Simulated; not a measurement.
Gas-phase electronic energies from the program, PBE0-D4/def2-TZVP geometries. CCSD(T)/CBS is the MP2 limit (def2-TZVPP, def2-QZVPP) plus CCSD(T) − MP2 in def2-TZVPP, frozen cores. DFT in def2-TZVPP. B3LYP here is the variant with VWN-RPA as its local correlation; programs differ in this. def2 core potentials past Kr. For Sn outer-core shells are correlated without core-valence functions, which leaves a few kJ/mol of doubt a bond. Each species was taken in one conformer, which may not be the lowest.

Consider the redistribution: `[CH3][SnH]([OH])[OH]` + `CC[SiH](F)[AlH2]` → `[CH3][SnH]([OH])[AlH2]` + `CC[SiH](O)F`.

```
             level  ΔE (kJ/mol)  difference from CCSD(T)/CBS
            PBE-D4       -118.5                         10.3
         r2SCAN-D4       -130.1                         -1.3
           PBE0-D4       -127.5                          1.3
          B3LYP-D4       -129.3                         -0.5
           ωB97X-V       -124.4                          4.4
           ωB97M-V       -134.0                         -5.2
            B2PLYP       -131.2                         -2.4
               PBE       -118.7                         10.1
            r2SCAN       -130.2                         -1.4
              PBE0       -127.6                          1.2
             B3LYP       -129.6                         -0.8
     HF/def2-TZVPP       -140.6                        -11.8
    MP2/def2-TZVPP       -135.9                         -7.1
SCS-MP2/def2-TZVPP       -132.4                         -3.6
   CCSD/def2-TZVPP       -132.9                         -4.1
CCSD(T)/def2-TZVPP       -130.2                         -1.4
     HF/def2-QZVPP       -139.7                        -10.9
    MP2/def2-QZVPP       -134.8                         -6.0
SCS-MP2/def2-QZVPP       -131.4                         -2.6
      HF/CBS(def2)       -139.6                        -10.8
     MP2/CBS(def2)       -134.6                         -5.8
    CCSD/CBS(def2)       -131.6                         -2.8
       CCSD(T)/CBS       -128.8                            0
```

Largest T1 diagnostic among the species: 0.013.

In def2-TZVPP, CCSD(T) changes the Hartree–Fock value by +10.4 kJ/mol (the triples alone add +2.8 kJ/mol) and MP2 changes it by +4.7 kJ/mol. From PBE to PBE0 (25 % exact exchange), in def2-TZVPP and without D4, ΔE moves by −8.9 kJ/mol.

CCSD(T)/CBS has its own doubt, a few kJ/mol and more with outer-core shells, so smaller differences from it don't rank the levels.

Wall-clock times of runs on species here (10 to 13 atoms): PBE-D4/def2-TZVPP single point (4 runs), 1.8 to 2.8 s each; B3LYP-D4/def2-TZVPP single point (4 runs), 3.1 to 5.5 s each; B97M-V/def2-TZVPP single point (2 runs), 7.5 to 9 s each; wB97M-V/def2-TZVPP single point (4 runs), 8.5 to 13 s each; PBE0-D4/def2-TZVP relaxation (4 runs), 27 s to 3.6 min each; CCSD(T)/def2-TZVPP single point (4 runs), 2.4 to 3.8 min each. They ran on 4 threads of Arm Neoverse V1 or Arm Neoverse V2 (where recorded). Some hosts were shared, and the program was a development build.
